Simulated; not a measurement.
Reactions of C2H6O2Te, SMILES `CC(O)(O)[TeH]`.

Program: an electronic-structure code. Geometries: PBE0-D4/def2-TZVP. ΔE: electronic, gas phase. CCSD(T)/CBS adds triple-zeta CCSD(T) − MP2 to the extrapolated MP2 energy (def2 sets, frozen cores). This one scheme is used for every species, atoms too. Functionals use def2-TZVPP. Open shells (•) are unrestricted, without spin–orbit coupling. Spin–orbit coupling would lower the free atoms: a little for C, O; strongly for Te. Elements past krypton have def2 core potentials. Bonds to Ge, I, Te, Zn are less sure, by a few kJ/mol each and by 10 to 20 or more in all where they break to atoms, as the def2 sets lack core-valence functions. Scalar relativity is left out up to krypton. One conformer a species, not always the lowest.

```tsv
reaction	ωB97X-V (kcal/mol)	CCSD(T)/CBS(def2) (kcal/mol)
`CC(O)(O)[TeH]` + `[NH2][AlH][SiH3]` → `[NH2][AlH][SiH2][TeH]` + `CC(O)O`	-27.8	-27.7
`CC(O)(O)[TeH]` + `FCCl` → `ClC[TeH]` + `CC(O)(O)F`	-17.3	-16.2
`CC(O)(O)[TeH]` + `C[SiH](O)F` → `C[Si](O)(F)[TeH]` + `CC(O)O`	-27.4	-26.1
`CC(O)(O)[TeH]` + H₂S → `CC(O)(O)S` + H₂Te	-2.5	0.2
`CC(O)(O)[TeH]` + `FCI` → `[TeH]CI` + `CC(O)(O)F`	-21.5	-20.9
`CC(O)(O)[TeH]` + `[CH3][ZnH]` → `[CH3][Zn][TeH]` + `CC(O)O`	-42.3	-43.0
`CC(O)(O)[TeH]` + `CO[SiH3]` → `[SiH3]OC[TeH]` + `CC(O)O`	-3.7	-3.4
`CC(O)(O)[TeH]` + `C=[CH][GeH3]` → `C=[C]([GeH3])[TeH]` + `CC(O)O`	-5.7	-5.9
`CC(O)(O)[TeH]` → 2 C• + 6 H• + 2 O• + Te•	938.2	943.1
`CC(O)(O)[TeH]` + `N=C(O)[SiH3]` → `N=C([SiH3])[TeH]` + `CC(O)(O)O`	-0.6	-1.4
```

Largest T1 diagnostic: 0.014, for `N=C(O)[SiH3]`.

Wall-clock times of runs on species here (3 to 11 atoms): PBE0-D4/def2-TZVPP single point (23 runs), 0.25 to 4 s each; wB97X-V/def2-TZVPP single point (23 runs), 0.45 to 11 s each; CCSD(T)/def2-TZVPP single point (21 runs), 0.3 s to 6.5 min each; PBE0-D4/def2-TZVP vibrational analysis (16 runs), 1.5 s to 3.1 min each. They ran on 2 to 4 threads of various AMD EPYC, Arm Neoverse and Intel Xeon processors (where recorded). Some hosts were shared, so the times are rough. The program was a development build.
